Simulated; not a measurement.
Input:

Input:
```yaml
crystal:
  periodic: [false, false, false]
  atoms:
    - {symbol: Te, position_ang: [-0.02127922, 0.09549355, -1.39893027]}
    - {symbol: Te, position_ang: [0.01114215, -0.06379250, 1.36869607]}
    - {symbol: H, position_ang: [0.52712718, -1.64845433, 1.57217851]}
basis:
  gaussian:
    orbitals: def2-SVPD
total_charge: -1
magnetization: {spin_polarized: false}
correlation: {method: ccsd_t, electrons: outside_noble_gas}
output: {forces: true}
```

Question: Which total energy does the run end on?

Answer: -534.89013 Eh (CCSD(T)/def2-SVPD). The basis has 78 functions.

It need not be the lowest isomer of its formula. Whether it binds its extra electron was not tested at this geometry.
